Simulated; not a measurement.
`[CH3][SnH]([F])[SiH3]` + H₂ → `[CH3][SnH2][F]` + SiH₄ at 298.15 K and 1 bar (hydrogenolysis of the Sn–Si bond).

Gas-phase electronic energies from the program, PBE0-D4/def2-TZVP geometries. CBS: MP2 limit from def2 TZ/QZ plus the TZ coupled-cluster correction, frozen cores. This one scheme is used for every species. def2 core potentials past Kr. For Sn outer-core shells are correlated without core-valence functions, which leaves a few kJ/mol of doubt a bond.

| species | CCSD(T)/CBS energy (Eh) | H − E (kJ/mol) | S (J/(mol·K)) |
| --- | --- | --- | --- |
| `[CH3][SnH]([F])[SiH3]` | -645.19223 | 206.7 | 388.5 |
| H₂ | -1.17544 | 35.1 | 130.4 |
| `[CH3][SnH2][F]` | -354.90084 | 152.5 | 320.7 |
| SiH₄ | -291.46306 | 92.1 | 204.8 |

H − E and S are ideal-gas, rigid-rotor, harmonic terms from PBE0-D4/def2-TZVP, for one conformer and one mirror image of each species. For small species the MP2-based limit differs from directly extrapolated CCSD(T) by up to some mEh (0.8 for H₂); such offsets cancel only in part. 1 Eh = 2625.50 kJ/mol, R = 8.31446 J/(mol·K).

Task: By hand: ΔE, ΔH, ΔS and ΔG.

Result: ΔE = (-354.90084) + (-291.46306) − (-645.19223) − (-1.17544) = 0.00377 Eh = 9.9 kJ/mol. Δ(H − E) = 152.5 + 92.1 − 206.7 − 35.1 = 2.8, so ΔH = 12.7 kJ/mol. ΔS = 320.7 + 204.8 − 388.5 − 130.4 = 6.6 J/(mol·K). ΔG = 12.7 − 298.15 × (6.6)/1000 = 10.7 kJ/mol.

Task: By hand: the equilibrium constant, and the temperature at which ΔG would vanish if ΔH and ΔS stayed fixed.

Result: log₁₀ K = −ΔG/(RT ln 10) = -1.9. ΔG = 0 at ΔH/ΔS = 1924 K, though so small a ΔS makes that figure unsure.

The number of gas molecules stays the same, so ΔS is small and ΔH decides. A doubt of 5 kJ/mol in ΔE shifts log₁₀ K by 0.9 here. Other conformers and mirror images would add mixing entropy, several J/(mol·K) or more a flexible species. These are equilibria of isolated gas molecules and say nothing of rates. Largest T1 diagnostic: 0.013 (customary marks: 0.02 for closed shells, 0.045 for open ones).

Wall-clock times of runs on species here (2 to 11 atoms): PBE0-D4/def2-TZVP relaxation (4 runs), 0.15 to 41 s each; PBE0-D4/def2-TZVP vibrational analysis (4 runs), 0.15 s to 2.2 min each. They ran on 2 to 4 threads of AMD EPYC 7B13 (where recorded). Some hosts were shared, and the program was a development build.
